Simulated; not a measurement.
Values are calculated unless marked as measured or tabulated.
Problem. Isoelectronic series with 69 electrons, all held in the configuration [Xe] 4f14 5d1, which need not be the ground one along the series. Level of theory: scalar-relativistic Kohn-Sham, PBEsol, spin-polarised, spherical densities, point nucleus; open shells are filled with parallel spins first (spin-orbit coupling, left out, can overturn this in heavy ions) (a radial shooting solver on a logarithmic mesh with Libxc functionals). Total energies (hartree) and orbital eigenvalues (eV):

ion,E (hartree),5d up,4f down,4f up
Re6+,-16679.6163,-74.6547,-120.2291,-120.3874
Hg11+,-19583.1273,-181.9986,-291.7851,-292.0028
At16+,-22778.6158,-321.3228,-512.4841,-512.7549
Am26+,-30118.7327,-690.0884,-1090.394,-1090.764
Fm31+,-34313.2924,-918.4736,-1445.256,-1445.674
Db36+,-38904.0225,-1175.953,-1843.225,-1843.691
Ds41+,-43941.9283,-1462.507,-2283.905,-2284.419
Mc46+,-49501.0155,-1778.177,-2766.958,-2767.519

Estimate the row of Th21+.

Solution. E (hartree) -26283.2086; 5d up -490.9279; 4f down -779.1865; 4f up -779.5078.

Timing: 9 timed runs behind this took 0.3 to 0.31 s of wall time each (median 0.3 s), on one thread (processor not recorded).
